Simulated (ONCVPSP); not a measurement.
## Before and after: ONCV potential for Po

Po, optimised norm-conserving Vanderbilt (ONCV), made with ONCVPSP 4.0.1 (PBEsol, scalar-relativistic). Core [Kr] 4d10 4f14 5s2, reference 5p6 5d10 6s2 6p2 (charge +2). Waves: 6s: rc 1.90 bohr, ncon 3, nbas 6, qcut 2.8 1/bohr, 1 projector; 5p+6p: rc 1.25 bohr, ncon 4, nbas 8, qcut 12.8 1/bohr, 2 projectors; 5d: rc 1.25 bohr, ncon 4, nbas 7, qcut 6.6 1/bohr, 2 projectors, debl 0.5 Ha. Local part: polynomial inside 1.05 bohr (lpopt 5, dvloc0 1 Ha). Core correction: Teter function, fcfact 5, rcfact 1.7.

In the d channel the program set the typed energies aside and used -1.892, 0.250 Ha.

Change: d: nproj 0; local potential the d channel.

Cutoffs: the cutoffs (Ha) at which the residual kinetic energy of the hardest occupied pseudo-wave falls to 1 and 0.1 mHa per electron; they do not see the model core or the augmentation charge, which bear on the density cutoff. Errors are all-electron minus pseudo energies relative to the spin-unpolarised reference configuration.

**Question.** How do hardness, ghosts and transferability respond?

**Answer.** The potential gets neither clearly harder nor softer (53 Ha and 89 Ha → 53 Ha and 89 Ha); both files keep a bound ghost (s); the lowest positive-energy flag moves from s at 2.5 eV to none; of the 4 tests that both files solve, the error grows in 2 and shrinks in 1 by more than 15 % and 0.3 meV (median size 10.5 → 11.8 meV); the range in which the s phases agree widens (upper end -0.4 → 0.9).

```tsv
quantity	base	changed
cutoff, loose	53 Ha	53 Ha
cutoff, tight	89 Ha	89 Ha
bound ghosts	s	s
GHOST(+) flags under 300 eV	s at 2.5 eV	none
error for 5p6 5d10 6s2 6p4, meV [ΔE -26.30 eV]	+15	+11
error for 5p6 5d10 6s2 6p3, meV [ΔE -17.05 eV]	+9.0	+7.7
error for 5p6 5d10 6s2 6p1, meV [ΔE 25.57 eV]	-8.8	-12
error for 5p6 5d9 6s2 6p5, meV [ΔE 3.01 eV]	-12	-30
s: phases at 1.93 bohr within 0.05 rad from the reference energy up to (Ha; the scan ends near 5)	-0.4	0.9
p: phases at 1.27 bohr within 0.05 rad from the reference energy up to (Ha; the scan ends near 5)	to the end of the scan	to the end of the scan
d: phases at 1.27 bohr within 0.05 rad from the reference energy up to (Ha; the scan ends near 5)	to the end of the scan	5.0
rms error of d²Exc/dni dnj with the model core, mHa	2.23	2.23
```

 A true bound ghost makes a file unfit for plane-wave use even where its test errors are small: the radial tests pick states by their node count and pass the ghost by.

The phases are scanned on a grid, which can step over a narrow ghost, so a range of agreement may be shorter than given.

Of two timed runs behind this, the shorter took 4.4 s of wall time and the longer 5.4 s, on one thread (processor not recorded).
